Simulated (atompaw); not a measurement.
**niobium (Nb): PAW (atompaw) pseudisation with PBEsol, scalar-relativistic reference atom.**

| Item | Value |
| --- | --- |
| Element | Nb (Z = 41) |
| Generator | atompaw 4.2.0.5 |
| Type | PAW |
| Functional | PBEsol |
| Relativity | scalar-relativistic |
| Frozen core | [Ar] 3d10 |
| Valence charge | 13 |
| Reference configuration | 4s2 4p6 4d4 5s0.5 5p0.5 |
| Partial waves | 4s (bound): rc 1.65 bohr; 5s (bound): rc 1.80 bohr; 4p (bound): rc 1.50 bohr; 5p (bound): rc 2.35 bohr; 4d (bound): rc 2.35 bohr; 4d channel at 1 Ry: rc 2.10 bohr |
| Local potential | ultrasoft scheme with l = 3 at -0.5 Ry, radius 2.20 bohr |
| Core correction | smooth core density matched at 1.80 bohr |
| Augmentation charge | besselshape compensation charge, radius 1.95 bohr; PAW radius 2.35 bohr; waves and projectors: custom rrkj gramschmidtortho |

**Question.** Does the generator finish with these settings?

**Answer.** No. atompaw 4.2.0.5 stopped with "atompaw: The overlap operator has at least one negative eigenvalue!": the overlap operator built from these waves and projectors is not positive definite.

Timing: the atompaw run behind this lasted 12 s of wall time on one thread (processor not recorded).
